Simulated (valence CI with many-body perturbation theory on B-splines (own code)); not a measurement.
# Hyperfine factors and g values of Lr79+

Calculated by configuration interaction combined with many-body perturbation theory (CI+MBPT): six valence electrons over a frozen Dirac-Fock core [Ar], radial functions for each j: 7 s, 7 p, 8 d, 6 f, 4 g, 1 h, with the one-electron correlation potential Σ1 (screened to all orders), the two-electron term Σ2, the three-electron term Σ3, Breit, model QED; selected single and double excitations, second order for the rest, scaled by the run's own slope (own B-spline code, finite nucleus).

The last digits are not significant, and no measured levels were compared; by estimate large intervals hold to a few tenths of a per cent, small ones and those within an open d or f shell to about a per cent. Among the levels kept, up to 400 cm⁻¹ of a level comes from second order outside the variational space, and about a tenth of that is noise between levels of different J, which matters for small intervals. Only levels of the ground parity were solved; by the run's estimate the other parity begins above the list, which can be wrong where configurations are misplaced.

A/g_I is the dipole constant over the nuclear g factor μ/I (μ in nuclear magnetons, uniformly magnetised nucleus), B/Q the quadrupole constant per barn. Both hold the static response of the core; the bare values leave it out. Large factors of s and p1/2 electrons are usually good to 5 to 10 %; those of open d and f shells near neutrality can be off by tens of per cent, and small factors of p3/2, d and f electrons come from cancelling terms and can be off by a factor of two or in sign, in half-filled shells by more. B is blank for J = 1/2, where it vanishes, and for nearly pure S terms. Energies count from the lowest level. Levels with J = 0 are left out.

Levels are named by their leading jj configuration (3d3/2^4 stands for four electrons in 3d with j = 3/2), which in mixed levels can hold well under half, so a name can repeat and another be missing. Letters in brackets count levels of one name in rising energy.

| Level | E (eV) | g | A/g_I (MHz) | A/g_I bare | B/Q (MHz/b) | B/Q bare |
| --- | --- | --- | --- | --- | --- | --- |
| (3d3/2^4 3d5/2^2) J=4 | 0.00 | 1.190 | 122000 | 126000 | 217000 | 216000 |
| (3d3/2^4 3d5/2^2) J=2 | 13.86 | 1.201 | 121000 | 124000 | -147000 | -146000 |
| (3d3/2^3 3d5/2^3) J=4 [a] | 323.91 | 1.172 | 126000 | 129000 | 215000 | 215000 |
| (3d3/2^3 3d5/2^3) J=3 [a] | 324.83 | 1.279 | 75500 | 79500 | -12700 | -13300 |
| (3d3/2^3 3d5/2^3) J=6 | 332.65 | 1.079 | 180000 | 182000 | -259000 | -260000 |
| (3d3/2^3 3d5/2^3) J=1 [a] | 333.36 | 1.177 | 139000 | 143000 | -74500 | -73800 |
| (3d3/2^3 3d5/2^3) J=5 | 334.16 | 1.114 | 158000 | 160000 | 130000 | 130000 |
| (3d3/2^3 3d5/2^3) J=2 [a] | 347.80 | 0.999 | 217000 | 218000 | -155000 | -154000 |
| (3d3/2^3 3d5/2^3) J=3 [b] | 349.66 | 1.058 | 190000 | 192000 | -15000 | -16100 |
| (3d3/2^3 3d5/2^3) J=4 [b] | 371.68 | 1.038 | 201000 | 203000 | -230000 | -230000 |
| (3d3/2^3 3d5/2^3) J=3 [c] | 374.96 | 1.043 | 198000 | 200000 | -258000 | -257000 |
| (3d3/2^3 3d5/2^3) J=1 [b] | 375.51 | 1.287 | 52100 | 55800 | 160000 | 159000 |
| (3d3/2^3 3d5/2^3) J=2 [b] | 376.19 | 1.103 | 165000 | 167000 | 333000 | 333000 |

Time and hardware: the calculation behind this needed 3.9 min of wall time on one thread of Intel Xeon at 2.3 GHz. The host was shared with other jobs.
